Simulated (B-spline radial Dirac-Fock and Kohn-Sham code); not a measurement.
**Photoabsorption cross section of Rb³⁵⁺ by shell**

System: rubidium as Rb³⁵⁺, configuration 1s2.

Model: a relativistic central-field model (Hartree-Slater potential of the initial state, Latter tail, multipole expansion of the photon field, Dirac-Fock thresholds). Program: a radial B-spline solver.

Computed thresholds (eV): K 18304.1.

| photon energy (eV) | total (b) | K (%) |
| --- | --- | --- |
| 30000 | 2464 | 100.0 |
| 45700 | 759.0 | 100.0 |
| 80000 | 149.2 | 100.0 |
| 95600 | 88.01 | 100.0 |
| 98100 | 81.50 | 100.0 |
| 100000 | 76.98 | 100.0 |
| 150000 | 22.90 | 100.0 |
| 200000 | 9.719 | 100.0 |

Question: With what power of the photon energy does the total fall between 150000 and 200000 eV?

Answer: As E^-2.98. The non-relativistic Born limit for an s electron far above threshold is E^-3.5; near threshold and at relativistic energies the fall is slower.
